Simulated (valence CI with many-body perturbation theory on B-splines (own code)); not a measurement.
**Energy levels of Rg XCIX**

Computed by valence CI with perturbative core correlation (CI+MBPT): three valence electrons over a frozen Dirac-Fock core [Ne], a basis of 11 s, 11 p, 9 d, 7 f, 5 g, 2 h, 1 i functions for each j, with the one-electron correlation potential Σ1, the two-electron term Σ2, the three-electron term Σ3, Breit, model QED; selected CI, second order for the rest (own B-spline code, finite nucleus).

No measured spectrum was set against this ion. As an estimate, large intervals hold to a few tenths of a per cent, small ones and those within an open d or f shell to about a per cent. The start configuration was taken from a lighter ion of the sequence.

Levels 1 to 45 of 70, with energies above the lowest level, (3s^2 3p1/2) J=1/2. "Leading %" is the weight of the configuration and term that name the level; weights of strongly mixed levels are sums over their largest components and can fall short. In the jj column 3d3/2^4 stands for four electrons in 3d with j = 3/2. Lifetimes count E1, E2, E3, M1 and M2 decay at the calculated energies, and are blank where another channel may lead or the interval is too uncertain; long ones can be off by a factor of two.

| No. | Configuration | Term | J | E (Ry) | Leading % | g | Lifetime | Second component | Leading jj |
| --- | --- | --- | --- | --- | --- | --- | --- | --- | --- |
| 1 | 3s²3p | ²P° | 1/2 | 0.00 | 100 | 0.614 |  |  | 3s^2 3p1/2 (100 %) |
| 2 | 3s3p² | ⁴P | 1/2 | 23.93 | 46 | 1.978 | 9.58 ps | 33 % 3s3p² ²S | 3s 3p1/2^2 (100 %) |
| 3 | 3s²3p | ²P° | 3/2 | 211.37 | 99 | 1.300 | 5.09 ps |  | 3s^2 3p3/2 (99 %) |
| 4 | 3s3p² | ⁴P | 3/2 | 231.04 | 84 | 1.563 | 744 fs | 12 % 3s3p² ²D | 3s 3p1/2 3p3/2 (98 %) |
| 5 | 3s3p² | ²D | 5/2 | 233.39 | 65 | 1.296 | 17.2 ps | 34 % 3s3p² ⁴P | 3s 3p1/2 3p3/2 (100 %) |
| 6 | 3s3p² | ²D | 3/2 | 235.11 | 33 | 0.961 | 48.8 fs | 33 % 3s²3d ²D | 3s 3p1/2 3p3/2 (66 %) |
| 7 | 3s3p² | ²P | 1/2 | 237.15 | 67 | 1.298 | 5.63 fs | 33 % 3s3p² ⁴P | 3s 3p1/2 3p3/2 (100 %) |
| 8 | 3s²3d | ²D | 3/2 | 241.26 | 64 | 0.835 | 3.87 fs | 22 % 3s3p² ²D | 3s^2 3d3/2 (64 %) |
| 9 | 3s3p3d | ⁴F° | 3/2 | 256.67 | 66 | 0.577 | 4.37 ps | 18 % 3s3p3d ²D° | 3s 3p1/2 3d3/2 (93 %) |
| 10 | 3s3p3d | ²F° | 5/2 | 259.25 | 38 | 0.979 | 9.67 ps | 36 % 3s3p3d ⁴F° | 3s 3p1/2 3d3/2 (100 %) |
| 11 | 3p³ | ²P° | 3/2 | 259.55 | 31 | 1.163 | 89.4 fs | 18 % 3p³ ²D° | 3p1/2^2 3p3/2 (63 %) |
| 12 | 3s3p3d | ⁴D° | 1/2 | 263.10 | 52 | 0.413 | 7.32 fs | 43 % 3s3p3d ²P° | 3s 3p1/2 3d3/2 (100 %) |
| 13 | 3s3p3d | ²P° | 3/2 | 265.01 | 21 | 1.238 | 3.90 fs | 20 % 3s3p3d ⁴D° | 3s 3p1/2 3d3/2 (70 %) |
| 14 | 3s²3d | ²D | 5/2 | 277.92 | 99 | 1.169 | 332 fs |  | 3s^2 3d5/2 (99 %) |
| 15 | 3p²3d | ²D | 3/2 | 285.45 | 44 | 0.763 | 2.27 ps | 32 % 3p²3d ⁴F | 3p1/2^2 3d3/2 (99 %) |
| 16 | 3s3p3d | ⁴P° | 5/2 | 298.02 | 38 | 1.334 | 340 fs | 32 % 3s3p3d ⁴D° | 3s 3p1/2 3d5/2 (100 %) |
| 17 | 3s3p3d | ²F° | 7/2 | 300.03 | 42 | 1.204 | 379 fs | 35 % 3s3p3d ⁴F° | 3s 3p1/2 3d5/2 (100 %) |
| 18 | 3s3p3d | ²F° | 5/2 | 301.39 | 49 | 1.013 | 347 fs | 25 % 3s3p3d ²D° | 3s 3p1/2 3d5/2 (100 %) |
| 19 | 3s3p3d | ²P° | 3/2 | 301.68 | 40 | 1.112 | 184 fs | 30 % 3s3p3d ²D° | 3s 3p1/2 3d5/2 (99 %) |
| 20 | 3p²3d | ²D | 5/2 | 326.40 | 37 | 1.170 | 340 fs | 18 % 3p²3d ⁴D | 3p1/2^2 3d5/2 (99 %) |
| 21 | 3s3p² | ⁴P | 5/2 | 443.82 | 66 | 1.426 | 23.1 fs | 34 % 3s3p² ²D | 3s 3p3/2^2 (100 %) |
| 22 | 3s3p² | ²S | 1/2 | 448.56 | 67 | 1.938 | 7.65 fs | 21 % 3s3p² ⁴P | 3s 3p3/2^2 (100 %) |
| 23 | 3s3p² | ²P | 3/2 | 449.41 | 57 | 1.170 | 3.78 fs | 32 % 3s3p² ²D | 3s 3p3/2^2 (100 %) |
| 24 | 3p³ | ²D° | 5/2 | 468.20 | 44 | 1.187 | 19.9 fs | 22 % 3s3p3d ⁴D° | 3s 3p3/2 3d3/2 (56 %) |
| 25 | 3p³ | ⁴S° | 3/2 | 469.60 | 35 | 1.403 | 8.33 fs | 28 % 3p³ ²D° | 3p1/2 3p3/2^2 (64 %) |
| 26 | 3s3p3d | ⁴P° | 1/2 | 470.92 | 77 | 2.093 | 9.21 fs | 10 % 3s3p3d ⁴D° | 3s 3p3/2 3d3/2 (91 %) |
| 27 | 3s3p3d | ⁴D° | 3/2 | 471.21 | 33 | 1.216 | 4.61 fs | 17 % 3s3p3d ⁴P° | 3s 3p3/2 3d3/2 (73 %) |
| 28 | 3s3p3d | ²F° | 7/2 | 471.78 | 49 | 1.173 | 9.98 fs | 42 % 3s3p3d ⁴F° | 3s 3p3/2 3d3/2 (100 %) |
| 29 | 3p³ | ²P° | 1/2 | 471.96 | 62 | 0.623 | 7.18 fs | 19 % 3s3p3d ²P° | 3p1/2 3p3/2^2 (62 %) |
| 30 | 3p³ | ²D° | 5/2 | 472.45 | 34 | 1.097 | 4.81 fs | 24 % 3s3p3d ⁴F° | 3s 3p3/2 3d3/2 (66 %) |
| 31 | 3s3p3d | ²D° | 3/2 | 475.85 | 53 | 1.009 | 3.30 fs | 16 % 3s3p3d ⁴P° | 3s 3p3/2 3d3/2 (90 %) |
| 32 | 3s3p3d | ²F° | 5/2 | 477.09 | 47 | 0.999 | 2.71 fs | 22 % 3p³ ²D° | 3s 3p3/2 3d3/2 (78 %) |
| 33 | 3s3p3d | ²P° | 1/2 | 478.31 | 48 | 0.608 | 2.56 fs | 28 % 3p³ ²P° | 3s 3p3/2 3d3/2 (71 %) |
| 34 | 3p²3d | ²F | 5/2 | 492.87 | 43 | 0.939 | 16.3 fs | 32 % 3p²3d ⁴F | 3p1/2 3p3/2 3d3/2 (86 %) |
| 35 | 3p²3d | ⁴F | 3/2 | 494.09 | 40 | 0.848 | 9.35 fs | 25 % 3p²3d ⁴D | 3p1/2 3p3/2 3d3/2 (96 %) |
| 36 | 3p²3d | ⁴D | 1/2 | 494.57 | 80 | 0.158 | 7.47 fs | 16 % 3p²3d ²P | 3p1/2 3p3/2 3d3/2 (100 %) |
| 37 | 3p²3d | ²G | 7/2 | 495.13 | 58 | 0.979 | 8.12 fs | 25 % 3p²3d ²F | 3p1/2 3p3/2 3d3/2 (99 %) |
| 38 | 3s3d² | ⁴F | 3/2 | 497.49 | 37 | 0.811 | 5.16 fs | 16 % 3s3d² ²D | 3s 3d3/2^2 (56 %) |
| 39 | 3p²3d | ⁴F | 5/2 | 497.92 | 24 | 1.070 | 5.83 fs | 24 % 3p²3d ²D | 3p1/2 3p3/2 3d3/2 (72 %) |
| 40 | 3p²3d | ²P | 1/2 | 498.46 | 26 | 1.713 | 7.77 fs | 25 % 3p²3d ⁴P | 3p1/2 3p3/2 3d3/2 (72 %) |
| 41 | 3s3d² | ⁴F | 3/2 | 500.59 | 31 | 0.860 | 3.34 fs | 26 % 3p²3d ²D | 3p1/2 3p3/2 3d3/2 (59 %) |
| 42 | 3s3d² | ⁴F | 5/2 | 502.35 | 22 | 1.043 | 2.81 fs | 17 % 3s3d² ²F | 3s 3d3/2^2 (59 %) |
| 43 | 3s3d² | ⁴P | 1/2 | 504.55 | 35 | 1.950 | 2.90 fs | 26 % 3s3d² ²S | 3s 3d3/2^2 (71 %) |
| 44 | 3s3p3d | ⁴F° | 9/2 | 506.95 | 100 | 1.299 | 8.72 ps |  | 3s 3p3/2 3d5/2 (100 %) |
| 45 | 3s3p3d | ²D° | 5/2 | 509.66 | 44 | 1.325 | 38.8 fs | 39 % 3s3p3d ⁴P° | 3s 3p3/2 3d5/2 (100 %) |

The ionisation energy to 3s² ¹S0 of the next ion comes out as 19112 eV. All 70 levels together are meant to be complete up to 558.91 Ry.

The run behind this took 1.8 min of wall time on one thread of Arm Neoverse V1. The host was shared with other jobs, which can slow a run.
